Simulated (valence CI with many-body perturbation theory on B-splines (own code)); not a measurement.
## Level structure of Ds³⁶⁺

Calculated by relativistic CI+MBPT: six valence electrons over a frozen Dirac-Fock core [Xe] 4f14, a basis of 7 s, 7 p, 8 d, 6 f, 4 g, 1 h functions for each j, with the one-electron correlation potential Σ1 (screened to all orders), the two-electron term Σ2, the three-electron term Σ3, Breit, model QED; selected single and double excitations, second order for the rest, scaled by the run's own slope (own B-spline code, finite nucleus).

The last digits are not significant, and no measured levels were compared; by estimate large intervals hold to a few tenths of a per cent, small ones and those within an open d or f shell to about a per cent. Not all symmetries were solved, so the list stops early. Among the levels kept, up to 450 cm⁻¹ of a level comes from second order outside the variational space, and about a tenth of that is noise between levels of different J, which matters for small intervals. Only levels of the ground parity were solved; by the run's estimate the other parity begins above the list, which can be wrong where configurations are misplaced.

Levels 1 to 7 of 7, with energies above the lowest level, (5d3/2^4 5d5/2^2) J=4. "Leading %" is the weight of the configuration and term that name the level; weights of strongly mixed levels are sums over their largest components and can fall short, and the name can then belong to a minority configuration. In the jj column 3d3/2^4 stands for four electrons in 3d with j = 3/2.

```json
{"No.": "1", "Configuration": "5d6", "Term": "3F", "J": "4", "E (cm⁻¹)": "0.0", "Leading %": "42", "Second component": "26 % 5d6 5D", "g": "1.226", "Leading jj": "5d3/2^4 5d5/2^2 (99 %)"}
{"No.": "2", "Configuration": "5d6", "Term": "3P", "J": "2", "E (cm⁻¹)": "18286", "Leading %": "36", "Second component": "23 % 5d6 3D", "g": "1.240", "Leading jj": "5d3/2^4 5d5/2^2 (98 %)"}
{"No.": "3", "Configuration": "5d6", "Term": "3P", "J": "0", "E (cm⁻¹)": "65653", "Leading %": "58", "Second component": "30 % 5d6 1S", "g": "", "Leading jj": "5d3/2^4 5d5/2^2 (97 %)"}
{"No.": "4", "Configuration": "5d6", "Term": "5D", "J": "3", "E (cm⁻¹)": "259070", "Leading %": "56", "Second component": "27 % 5d6 3F", "g": "1.328", "Leading jj": "5d3/2^3 5d5/2^3 (98 %)"}
{"No.": "5", "Configuration": "5d6", "Term": "5D", "J": "4", "E (cm⁻¹)": "261930", "Leading %": "46", "Second component": "22 % 5d6 3H", "g": "1.191", "Leading jj": "5d3/2^3 5d5/2^3 (98 %)"}
{"No.": "6", "Configuration": "5d6", "Term": "5D", "J": "1", "E (cm⁻¹)": "270950", "Leading %": "42", "Second component": "31 % 5d6 3P", "g": "1.231", "Leading jj": "5d3/2^3 5d5/2^3 (98 %)"}
{"No.": "7", "Configuration": "5d6", "Term": "3G", "J": "5", "E (cm⁻¹)": "283530", "Leading %": "62", "Second component": "38 % 5d6 3H", "g": "1.134", "Leading jj": "5d3/2^3 5d5/2^3 (99 %)"}
```

The ionisation energy to 5d5 2D_5/2 of the next ion comes out as 1251.3 eV (NIST: 1250 ± 5 eV (theoretical)). All 7 levels together are meant to be complete up to 285900 cm⁻¹.

Timing: the calculation behind this took 43 min of wall time on one thread of Intel Xeon at 2.3 GHz. The host was shared with other jobs, which can slow a run.
